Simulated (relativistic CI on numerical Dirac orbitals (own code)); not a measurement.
# Rn7+: computed level list

Method of calculation: Dirac-Coulomb-Breit CI, orbitals from a KLI potential per configuration, model QED, unscaled Slater integrals (own radial code, finite nucleus).

CI space (outside the closed core [Xe] 4f14): 5d10 6s, 5d10 6p, 5d10 6d, 5d9 6s2, 5d10 6f, 5d10 5f, 5d9 6s 5f, 5d10 6g, 5d10 7s, 5d9 6s 6p, 5d10 7p, 5d9 6s 5g, 5d10 7d, 5d10 5g, 5d10 8s, 5d10 8p, 5d9 6s 6d, 5d10 8d, 5d9 6s 7s, 5d9 6s 7p. Double excitations out of closed p, d and f shells are left out; levels of such configurations are missing from the list, as are those of other unlisted configurations, and high levels can miss mixing partners.

The lowest level is 5d10 6s 2S_1/2, with 100 % of that term; Hund's rules for 5d10 6s give 2S with J = 1/2, in agreement.

```tsv
No.	Configuration	Term	J	E (cm⁻¹)	%	Next component (%)	Landé g	jj configuration (%)
1	5d10 6s	2S	1/2	0	100		2.002	6s (100)
2	5d10 6p	2P°	1/2	115447	99	1 5d9 6s 5f 2P°	0.665	6p1/2 (99)
3	5d10 6p	2P°	3/2	167194	99	1 5d9 6s 5f 2P°	1.334	6p3/2 (99)
4	5d9 6s2	2D	5/2	276923	100		1.199	5d5/2^5 (100)
5	5d10 5f	2F°	5/2	298366	99		0.856	5f5/2 (99)
6	5d10 5f	2F°	7/2	299641	100		1.143	5f7/2 (100)
7	5d9 6s2	2D	3/2	312622	96	4 5d10 6d 2D	0.798	5d3/2^3 5d5/2^6 (96)
8	5d10 6d	2D	3/2	332374	96	4 5d9 6s2 2D	0.799	6d3/2 (96)
9	5d10 6d	2D	5/2	339122	100		1.200	6d5/2 (100)
10	5d9 6s 6p	4P°	5/2	369465	53	26 4D°	1.419	5d5/2^5 6s 6p1/2 (96)
11	5d9 6s 6p	4F°	7/2	381563	51	25 2F°	1.258	5d5/2^5 6s 6p1/2 (92)
12	5d9 6s 6p	2F°	5/2	381922	44	30 4F°	1.072	5d5/2^5 6s 6p1/2 (88)
13	5d10 7s	2S	1/2	381923	100		2.002	7s (100)
14	5d9 6s 6p	4D°	3/2	385933	28	23 4P°	1.201	5d5/2^5 6s 6p1/2 (88)
15	5d9 6s 6p	4F°	3/2	407679	78	12 2D°	0.544	5d3/2^3 5d5/2^6 6s 6p1/2 (94)
16	5d9 6s 6p	2F°	5/2	420325	44	36 4F°	1.013	5d3/2^3 5d5/2^6 6s 6p1/2 (83)
17	5d9 6s 6p	4P°	3/2	420476	35	25 2D°	1.278	5d3/2^3 5d5/2^6 6s 6p1/2 (76)
18	5d9 6s 6p	4D°	1/2	422189	61	25 4P°	0.752	5d3/2^3 5d5/2^6 6s 6p1/2 (76)
19	5d9 6s 6p	4F°	9/2	422691	100		1.333	5d5/2^5 6s 6p3/2 (100)
20	5d10 7p	2P°	1/2	429657	96	2 5d9 6s 6p 4D°	0.681	7p1/2 (96)
21	5d9 6s 6p	4D°	7/2	433335	68	22 2F°	1.346	5d5/2^5 6s 6p3/2 (99)
22	5d9 6s 6p	2D°	5/2	433531	49	27 4D°	1.303	5d5/2^5 6s 6p3/2 (90)
23	5d9 6s 6p	2P°	3/2	434546	44	29 2D°	1.227	5d5/2^5 6s 6p3/2 (82)
24	5d9 6s 6p	2P°	1/2	436265	87	11 4P°	0.883	5d5/2^5 6s 6p3/2 (82)
25	5d10 7p	2P°	3/2	448811	94	4 5d9 6s 6p 2P°	1.329	7p3/2 (94)
26	5d9 6s 6p	4P°	1/2	458218	62	25 4D°	1.744	5d3/2^3 5d5/2^6 6s 6p3/2 (94)
27	5d9 6s 6p	2F°	7/2	462060	71	28 4F°	1.170	5d5/2^5 6s 6p3/2 (58)
28	5d9 6s 6p	2P°	3/2	462893	57	21 2D°	1.235	5d5/2^5 6s 6p3/2 (67)
29	5d9 6s 6p	4D°	3/2	467126	45	32 2P°	1.269	5d3/2^3 5d5/2^6 6s 6p3/2 (72)
30	5d9 6s 6p	2D°	5/2	468856	45	37 4D°	1.234	5d3/2^3 5d5/2^6 6s 6p3/2 (72)
31	5d9 6s 6p	2F°	7/2	469439	81	10 4F°	1.177	5d3/2^3 5d5/2^6 6s 6p3/2 (64)
32	5d9 6s 6p	2D°	5/2	472714	65	24 2F°	1.134	5d5/2^5 6s 6p3/2 (65)
33	5d9 6s 6p	2P°	1/2	497857	88	10 4D°	0.601	5d3/2^3 5d5/2^6 6s 6p3/2 (92)
34	5d9 6s 6p	2F°	5/2	501552	73	18 2D°	0.934	5d3/2^3 5d5/2^6 6s 6p3/2 (88)
35	5d10 6f	2F°	5/2	506003	96	3 5d9 6s 6p 2F°	0.859	6f5/2 (96)
36	5d10 6f	2F°	7/2	506900	100		1.143	6f7/2 (100)
37	5d9 6s 6p	2D°	3/2	508189	86	9 2P°	0.846	5d3/2^3 5d5/2^6 6s 6p3/2 (89)
38	5d10 7d	2D	3/2	523063	100		0.799	7d3/2 (100)
39	5d10 7d	2D	5/2	526475	100		1.200	7d5/2 (100)
40	5d10 5g	2G	9/2	540158	100		1.111	5g9/2 (100)
41	5d10 5g	2G	7/2	540290	100		0.889	5g7/2 (100)
42	5d9 6s 5f	4P°	1/2	542341	97	2 4D°	2.593	5d5/2^5 6s 5f5/2 (94)
43	5d10 8s	2S	1/2	544007	100		2.002	8s (100)
44	5d9 6s 5f	4P°	3/2	546415	88	9 4D°	1.668	5d5/2^5 6s 5f5/2 (72)
45	5d9 6s 5f	4P°	5/2	553257	69	21 4D°	1.513	5d5/2^5 6s 5f7/2 (61)
46	5d9 6s 5f	4H°	13/2	555397	100		1.231	5d5/2^5 6s 5f7/2 (100)
47	5d9 6s 5f	4H°	11/2	558556	79	18 2H°	1.129	5d5/2^5 6s 5f5/2 (63)
48	5d9 6s 5f	2P°	1/2	559888	76	18 4D°	0.544	5d5/2^5 6s 5f5/2 (89)
49	5d9 6s 5f	4H°	9/2	562462	56	36 2H°	0.963	5d5/2^5 6s 5f5/2 (95)
50	5d9 6s 5f	4F°	7/2	564526	51	42 4D°	1.301	5d5/2^5 6s 5f5/2 (61)
51	5d9 6s 5f	4F°	5/2	565581	47	24 2D°	1.153	5d5/2^5 6s 5f5/2 (68)
52	5d9 6s 5f	2P°	3/2	566269	48	28 4D°	1.142	5d5/2^5 6s 5f5/2 (61)
53	5d9 6s 5f	2D°	3/2	566807	47	36 4F°	0.744	5d5/2^5 6s 5f7/2 (64)
54	5d9 6s 5f	4F°	9/2	567062	77	16 4G°	1.286	5d5/2^5 6s 5f7/2 (76)
55	5d10 8p	2P°	1/2	569040	92	5 5d9 6s 5f 4D°	0.630	8p1/2 (92)
56	5d9 6s 5f	4H°	7/2	571404	35	30 2G°	0.876	5d5/2^5 6s 5f5/2 (75)
57	5d9 6s 5f	4G°	11/2	572152	53	47 2H°	1.187	5d5/2^5 6s 5f7/2 (91)
58	5d9 6s 5f	2H°	11/2	572798	72	28 4G°	1.141	5d5/2^5 6s 5f7/2 (73)
59	5d9 6s 5f	4G°	9/2	573308	34	32 2G°	1.088	5d5/2^5 6s 5f5/2 (50)
60	5d9 6s 5f	2F°	7/2	575682	29	27 4D°	1.170	5d5/2^5 6s 5f7/2 (87)
61	5d9 6s 5f	2F°	5/2	577087	41	23 2D°	0.917	5d5/2^5 6s 5f5/2 (87)
62	5d10 8p	2P°	3/2	578942	92	4 5d9 6s 5f 4D°	1.318	8p3/2 (92)
63	5d9 6s 5f	4D°	1/2	581791	73	22 2P°	0.235	5d3/2^3 5d5/2^6 6s 5f5/2 (48)
64	5d9 6s 5f	2D°	5/2	582476	46	31 2F°	1.064	5d5/2^5 6s 5f7/2 (84)
65	5d9 6s 5f	2G°	9/2	585084	68	27 2H°	1.058	5d5/2^5 6s 5f7/2 (68)
66	5d9 6s 5f	2F°	7/2	585639	74	21 2G°	1.084	5d5/2^5 6s 5f7/2 (51)
67	5d9 6s 5f	4D°	3/2	586162	46	29 2D°	1.104	5d3/2^3 5d5/2^6 6s 5f5/2 (33)
68	5d9 6s 5f	2D°	5/2	594453	39	29 4D°	1.320	5d3/2^3 5d5/2^6 6s 5f7/2 (79)
69	5d9 6s 5f	4H°	7/2	595639	57	24 2G°	0.785	5d3/2^3 5d5/2^6 6s 5f5/2 (82)
70	5d9 6s 5f	4H°	9/2	598912	39	34 2H°	0.999	5d3/2^3 5d5/2^6 6s 5f5/2 (53)
```

Energies count from the lowest computed level; ° marks odd parity. Filled j subshells are mostly left out of the jj labels.

The mean weight of the leading LS term, summed over parents, in these 70 levels is 72 %, and that of the leading jj configuration (from the same eigenvectors) 83 %, so jj coupling describes them better and the LS labels are nominal.

At this charge configurations can still be misplaced by up to about 7 % of their energy. Levels and lines within the n = 5 or 6 shells can be off by up to 10 % or somewhat more, and those that change n by about 2 %, since core polarisation is missing. Levels that differ in their count of f electrons can be misplaced by several ten thousand cm⁻¹, since the correlation energy of f electrons is missing or only estimated; rates across such gaps can be off by orders of magnitude.

LS names give the leading component of a level, which can be under half, so a name can repeat, a term be missing and a line seem to break the LS rules.

Time and hardware: the calculation behind this took 2.3 s on one thread of Arm Neoverse V1. The host was shared, so the time is rough.
